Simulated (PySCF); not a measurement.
**How methods differ on the excitation energy of At²⁺**

At²⁺ [Xe] 4f14 5d10 6s2 6p3 (4S) → At²⁺ [Xe] 4f14 5d10 6s2 6p2 7s1, s spin flipped, as a difference of total energies. Calculation: PySCF 2.14, in aug-cc-pwCVDZ-PP with ECP60MDF; a scalar-relativistic core potential. Correlated levels: valence and next inner shell: nothing frozen outside the core potential. The calculations carry no spin-orbit coupling.

```json
{"method": "UHF", "excitation energy (eV)": "13.934"}
{"method": "MP2 (valence and next inner shell)", "excitation energy (eV)": "13.864"}
{"method": "SCS-MP2 (valence and next inner shell)", "excitation energy (eV)": "13.743"}
```

**Question.** How much does correlation contribute at MP2 (valence and next inner shell)?

**Answer.** 13.864 − (13.934) = -0.070 eV, measured against UHF.

Spin-orbit coupling is strong in these open shells (close to jj coupling). The scalar numbers leave it out and a first-order estimate fails, so it can dominate the gap to the real levels.

The upper determinant mixes two multiplicities, so it lies between the two terms.

The promoted electron is Rydberg-like, and one or two diffuse shells describe it only roughly, which tends to raise the upper state.
